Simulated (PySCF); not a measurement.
Unknown compound

An unknown has the formula C5H6Cl3NSi. Its calculated NMR data are:

1H NMR (600 MHz, computed): δ 12.66 (br s, 1H), 4.34 (s, 3H), 3.87 (s, 2H).

13C{1H} NMR (computed): δ 171.4 (C), 122.9 (C), 110.2 (C), 89.5 (C), 26.5 (CH2).

Non-relativistic, single conformer, isolated molecule, averaged over atoms made equivalent by symmetry, fast rotation or ring inversion. PBE0/pcSseg-1 with gauge-including orbitals; GFN2-xTB geometry; PySCF.

Referencing at the same level of theory: 1H, 13C against TMS.

Question: Propose a structure and justify it.

Answer: 
- The formula gives 3 degrees of unsaturation (no ring in the answer).
- 5 carbon signals for 5 carbons: no two carbons are equivalent.
- Carbon types of the structure: 4 × C, 1 × CH2, leaving 4 H on heteroatoms.
- δC 171.4: C=N carbon.
- δC 122.9: fully substituted sp3 carbon bonded to 3 Cl; 3 electronegative neighbours deshield it.
- δC 110.2, 89.5: alkyne carbon.
- δC 26.5: propargylic sp3 CH2; saturated and bonded to C and H only.
- δH 12.66: hydrogen on an imine nitrogen; exchangeable; this is the value without hydrogen bonding to other molecules.
- δH 4.34: hydrogen on a silicon bonded to C.
- δH 3.87: hydrogen on a propargylic sp3 CH2.

These data were computed for SMILES [H]/N=C(\CC#C[SiH3])C(Cl)(Cl)Cl.

This is the structure that produced the data.

OH/NH shifts are gas-phase values; hydrogen bonding in solution moves them, usually downfield. Carbons that carry Cl, above all several Cl atoms, come out too deshielded, partly because spin–orbit coupling is missing. Shifts are as computed. Against solution values, carbons near 30 ppm lie about +3 ppm off and those near 130 ppm about +5 ppm; carbons on Cl a further +6 ppm. Of 1211 compounds with measured shifts, 218 miss one by over three times the rms of a fit or turn the order of signals round; such compounds aren't used in these exercises. No couplings were computed; multiplicities are counted from neighbouring protons, with m where these are inequivalent, close in shift, in a saturated or five-membered ring or joined by F or P, and br s for small geminal =CH2 splittings.

Cost: the PBE0/pcSseg-1 NMR shielding run behind this (16 atoms in its input) took 59 s (wall time) on one thread of Arm Neoverse V2, with a peak memory of 1 GiB. The host was shared, so the time is rough.
